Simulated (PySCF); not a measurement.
The geometry has D5d symmetry (within 0.05 Å) and had no frequency check at the DFT level, so a distortion to lower symmetry isn't ruled out.

Delta-SCF ions had no search for a lower state. Excitations are Tamm–Dancoff values on a coarser integration grid. The basis has no diffuse functions, so Rydberg states are missing or too high.

## closo-1,12-C2B10H12 (charge 0, multiplicity 1)

These are PBE0-D3(BJ)/def2-SVP (PySCF) values and carry that method's errors.

```json
{
 "HOMO": "-9.15 eV",
 "dipole_moment": "0.00 D",
 "LUMO": "-0.10 eV",
 "HOMO–LUMO gap": "9.05 eV",
 "S1 excitation (TDA)": "7.75 eV",
 "S1 oscillator strength": "0.000",
 "vertical ionisation energy (Delta-SCF)": "10.83 eV",
 "total_energy": "-331.5229 Ha",
 "cost": "about 13 core-minutes (a rough figure)"
}
```

Bonds (Å): C1–B2 1.696, C1–B5 1.696, C1–B6 1.696, C1–B7 1.696, C1–B12 1.696, C1–H13 1.090, B2–B5 1.776, B2–B6 1.776, B2–B10 1.767, B2–B11 1.767, B2–H14 1.196, B3–B4 1.776, B3–B7 1.767, B3–C8 1.696, B3–B9 1.776, B3–B12 1.767, B3–H15 1.196, B4–B6 1.767, B4–B7 1.767, B4–C8 1.696, B4–B11 1.776, B4–H16 1.196, B5–B9 1.767, B5–B10 1.767, B5–B12 1.776, B5–H17 1.196, B6–B7 1.776, B6–B11 1.767, B6–H18 1.196, B7–B12 1.776, B7–H19 1.196, C8–B9 1.696, C8–B10 1.696, C8–B11 1.696, C8–H20 1.090, B9–B10 1.776, B9–B12 1.767, B9–H21 1.196, B10–B11 1.776, B10–H22 1.196, B11–H23 1.196, B12–H24 1.196. Bond angles (°): B2–C1–B5 63.1, B2–C1–B6 63.1, B2–C1–B7 115.8, B2–C1–B12 115.8, B2–C1–H13 117.1, B5–C1–B6 115.8, B5–C1–B7 115.8, B5–C1–B12 63.1, B5–C1–H13 117.1, B6–C1–B7 63.1, B6–C1–B12 115.8, B6–C1–H13 117.1, B7–C1–B12 63.1, B7–C1–H13 117.1, B12–C1–H13 117.1, C1–B2–B5 58.4, C1–B2–B6 58.4, C1–B2–B10 103.9, C1–B2–B11 103.9, C1–B2–H14 121.0, B5–B2–B6 108.0, B5–B2–B10 59.8, B5–B2–B11 108.1, B5–B2–H14 119.9, B6–B2–B10 108.1, B6–B2–B11 59.8, B6–B2–H14 119.9, B10–B2–B11 60.3, B10–B2–H14 126.0, B11–B2–H14 126.0, B4–B3–B7 59.8, B4–B3–C8 58.4, B4–B3–B9 108.0, B4–B3–B12 108.1, B4–B3–H15 119.9, B7–B3–C8 103.9, B7–B3–B9 108.1, B7–B3–B12 60.3, B7–B3–H15 126.0, C8–B3–B9 58.4, C8–B3–B12 103.9, C8–B3–H15 121.0, B9–B3–B12 59.8, B9–B3–H15 119.9, B12–B3–H15 126.0, B3–B4–B6 108.1, B3–B4–B7 59.8, B3–B4–C8 58.4, B3–B4–B11 108.0, B3–B4–H16 119.9, B6–B4–B7 60.3, B6–B4–C8 103.9, B6–B4–B11 59.8, B6–B4–H16 126.0, B7–B4–C8 103.9, B7–B4–B11 108.1, B7–B4–H16 126.0, C8–B4–B11 58.4, C8–B4–H16 121.0, B11–B4–H16 119.9, C1–B5–B2 58.4, C1–B5–B9 103.9, C1–B5–B10 103.9, C1–B5–B12 58.4, C1–B5–H17 121.0, B2–B5–B9 108.1, B2–B5–B10 59.8, B2–B5–B12 108.0, B2–B5–H17 119.9, B9–B5–B10 60.3, B9–B5–B12 59.8, B9–B5–H17 126.0, B10–B5–B12 108.1, B10–B5–H17 126.0, B12–B5–H17 119.9, C1–B6–B2 58.4, C1–B6–B4 103.9, C1–B6–B7 58.4, C1–B6–B11 103.9, C1–B6–H18 121.0, B2–B6–B4 108.1, B2–B6–B7 108.0, B2–B6–B11 59.8, B2–B6–H18 119.9, B4–B6–B7 59.8, B4–B6–B11 60.3, B4–B6–H18 126.0, B7–B6–B11 108.1, B7–B6–H18 119.9, B11–B6–H18 126.0, C1–B7–B3 103.9, C1–B7–B4 103.9, C1–B7–B6 58.4, C1–B7–B12 58.4, C1–B7–H19 121.0, B3–B7–B4 60.3, B3–B7–B6 108.1, B3–B7–B12 59.8, B3–B7–H19 126.0, B4–B7–B6 59.8, B4–B7–B12 108.1, B4–B7–H19 126.0, B6–B7–B12 108.0, B6–B7–H19 119.9, B12–B7–H19 119.9, B3–C8–B4 63.1, B3–C8–B9 63.1, B3–C8–B10 115.8, B3–C8–B11 115.8, B3–C8–H20 117.1, B4–C8–B9 115.8, B4–C8–B10 115.8, B4–C8–B11 63.1, B4–C8–H20 117.1, B9–C8–B10 63.1, B9–C8–B11 115.8, B9–C8–H20 117.1, B10–C8–B11 63.1, B10–C8–H20 117.1, B11–C8–H20 117.1, B3–B9–B5 108.1, B3–B9–C8 58.4, B3–B9–B10 108.0, B3–B9–B12 59.8, B3–B9–H21 119.9, B5–B9–C8 103.9, B5–B9–B10 59.8, B5–B9–B12 60.3, B5–B9–H21 126.0, C8–B9–B10 58.4, C8–B9–B12 103.9, C8–B9–H21 121.0, B10–B9–B12 108.1, B10–B9–H21 119.9, B12–B9–H21 126.0, B2–B10–B5 60.3, B2–B10–C8 103.9, B2–B10–B9 108.1, B2–B10–B11 59.8, B2–B10–H22 126.0, B5–B10–C8 103.9, B5–B10–B9 59.8, B5–B10–B11 108.1, B5–B10–H22 126.0, C8–B10–B9 58.4, C8–B10–B11 58.4, C8–B10–H22 121.0, B9–B10–B11 108.0, B9–B10–H22 119.9, B11–B10–H22 119.9, B2–B11–B4 108.1, B2–B11–B6 60.3, B2–B11–C8 103.9, B2–B11–B10 59.8, B2–B11–H23 126.0, B4–B11–B6 59.8, B4–B11–C8 58.4, B4–B11–B10 108.0, B4–B11–H23 119.9, B6–B11–C8 103.9, B6–B11–B10 108.1, B6–B11–H23 126.0, C8–B11–B10 58.4, C8–B11–H23 121.0, B10–B11–H23 119.9, C1–B12–B3 103.9, C1–B12–B5 58.4, C1–B12–B7 58.4, C1–B12–B9 103.9, C1–B12–H24 121.0, B3–B12–B5 108.1, B3–B12–B7 59.8, B3–B12–B9 60.3, B3–B12–H24 126.0, B5–B12–B7 108.0, B5–B12–B9 59.8, B5–B12–H24 119.9, B7–B12–B9 108.1, B7–B12–H24 119.9, B9–B12–H24 126.0.
